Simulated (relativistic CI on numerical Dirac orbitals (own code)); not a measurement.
Inner-shell lines of At68+

Calculated at this level of theory: Dirac-Coulomb-Breit CI, KLI orbitals optimised for each configuration, model QED, valence Slater integrals scaled by 0.85 (own radial code, finite nucleus).

Configurations in the expansion (outside the closed core 2s2 2p6): 1s2 3s2 3p5, 1s 3s2 3p6, 1s 3s2 3p5 4p, 1s 3s 3p6 4p, 1s2 3s 3p6. Levels of other configurations are missing.

The table holds the strongest lines. The upper levels have an inner-shell vacancy. Auger decay, open to those above the ionisation limit, is not computed, and radiative decays to configurations outside the model are missing too. Absolute energies can be off by a few tenths of a per cent, and at this charge the scaling can make term splittings too narrow, so close lines can change order. LS names give the leading component, which can be well under half, for lower levels too. Brackets number the levels in order of energy.

```tsv
E (eV)	Upper	Lower	A (s⁻¹)	gA (s⁻¹)
92551.6	1s 3s2 3p6 2S_1/2 [4]	1s2 3s2 3p5 2P°_1/2 [2]	6.38e+15	1.28e+16
93238.5	1s 3s2 3p6 2S_1/2 [4]	1s2 3s2 3p5 2P°_3/2 [1]	1.28e+16	2.56e+16
96741.8	1s 3s 3p6 4p 4P°_3/2 [19]	1s2 3s 3p6 2S_1/2 [3]	1.51e+15	6.06e+15
96743.1	1s 3s2 3p5 4p 2D_5/2 [5]	1s2 3s2 3p5 2P°_3/2 [1]	1.51e+15	9.04e+15
96744.9	1s 3s2 3p5 4p 4P_3/2 [6]	1s2 3s2 3p5 2P°_3/2 [1]	8.96e+14	3.58e+15
96754.7	1s 3s2 3p5 4p 2P_1/2 [7]	1s2 3s2 3p5 2P°_3/2 [1]	1.58e+15	3.16e+15
96759.1	1s 3s2 3p5 4p 2D_3/2 [8]	1s2 3s2 3p5 2P°_3/2 [1]	5.65e+14	2.26e+15
96773.8	1s 3s2 3p5 4p 2D_3/2 [16]	1s2 3s2 3p5 2P°_1/2 [2]	1.50e+15	6.02e+15
96801.0	1s 3s2 3p5 4p 4P_1/2 [18]	1s2 3s2 3p5 2P°_1/2 [2]	1.51e+15	3.03e+15
97021.1	1s 3s2 3p5 4p 2P_3/2 [10]	1s2 3s2 3p5 2P°_3/2 [1]	1.52e+15	6.09e+15
97022.9	1s 3s 3p6 4p 2P°_3/2 [27]	1s2 3s 3p6 2S_1/2 [3]	2.06e+15	8.25e+15
97024.9	1s 3s2 3p5 4p 4P_5/2 [11]	1s2 3s2 3p5 2P°_3/2 [1]	1.29e+15	7.72e+15
97026.2	1s 3s 3p6 4p 2P°_1/2 [28]	1s2 3s 3p6 2S_1/2 [3]	3.32e+15	6.64e+15
97027.9	1s 3s2 3p5 4p 2P_1/2 [12]	1s2 3s2 3p5 2P°_3/2 [1]	2.50e+15	5.00e+15
97033.7	1s 3s2 3p5 4p 2D_5/2 [13]	1s2 3s2 3p5 2P°_3/2 [1]	2.01e+15	1.21e+16
97037.7	1s 3s2 3p5 4p 2P_3/2 [14]	1s2 3s2 3p5 2P°_3/2 [1]	1.82e+15	7.29e+15
97054.5	1s 3s2 3p5 4p 2P_3/2 [23]	1s2 3s2 3p5 2P°_1/2 [2]	1.48e+15	5.91e+15
97056.5	1s 3s2 3p5 4p 2P_1/2 [24]	1s2 3s2 3p5 2P°_1/2 [2]	3.31e+15	6.62e+15
97062.3	1s 3s 3p6 4p 2P°_3/2 [29]	1s2 3s 3p6 2S_1/2 [3]	1.26e+15	5.05e+15
97071.7	1s 3s2 3p5 4p 2D_3/2 [25]	1s2 3s2 3p5 2P°_1/2 [2]	1.83e+15	7.30e+15
```

Time and hardware: the calculation behind this took 0.15 s of wall time on one thread (processor not recorded).
